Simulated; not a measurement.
Values are calculated unless marked as measured or tabulated.
Ba II, configuration [Kr] 4d10 5s2 5p5 6s1 6p1 (not the ground configuration). Level of theory: scalar-relativistic Kohn-Sham, r2SCAN, spin-polarised, spherical densities, finite nucleus; open shells are filled with parallel spins first (spin-orbit coupling, left out, can overturn this in heavy ions); meta-GGA in the generalised Kohn-Sham scheme; Fermi nuclear charge, rms radius 4.8378 fm (a radial shooting solver on a logarithmic mesh with Libxc functionals).

Unscreened Slater integrals over Kohn-Sham orbitals (hartree). They are taken over the spin-up orbitals. Empty in this configuration: 5d.

integral,value
"F0(6p,6p)",0.18850
"F2(6p,6p)",0.10498
"F0(6p,6s)",0.20206
"G1(6p,6s)",0.13181
"F0(6p,5p)",0.23499
"F2(6p,5p)",0.059828
"G0(6p,5p)",0.011546
"G2(6p,5p)",0.015707
"F0(6p,5s)",0.23824
"G1(6p,5s)",0.018557
"F0(6p,5d)",0.22191
"F2(6p,5d)",0.086298
"G1(6p,5d)",0.050299
"G3(6p,5d)",0.039376
"F0(6s,6s)",0.22102
"F0(6s,5p)",0.27031
"G1(6s,5p)",0.021480
"F0(6s,5s)",0.27454
"G0(6s,5s)",0.012263
"F0(6s,5d)",0.25137
"G2(6s,5d)",0.074325
"F0(5p,5p)",0.48533
"F2(5p,5p)",0.26304
"F0(5p,5s)",0.51636
"G1(5p,5s)",0.34777
"F0(5p,5d)",0.37908
"F2(5p,5d)",0.17876
"G1(5p,5d)",0.20402
"G3(5p,5d)",0.12611
"F0(5s,5s)",0.55615
"F0(5s,5d)",0.39192
"G2(5s,5d)",0.12745
"F0(5d,5d)",0.32326
"F2(5d,5d)",0.16618
"F4(5d,5d)",0.10925

Derived for the open shells (J is the average intra-shell exchange parameter used in DFT+U). 5p: J = F2/5 = 0.05261 hartree. 6p: J = F2/5 = 0.02100 hartree.

The calculation behind this needed 0.19 s of wall time on one thread (processor not recorded).
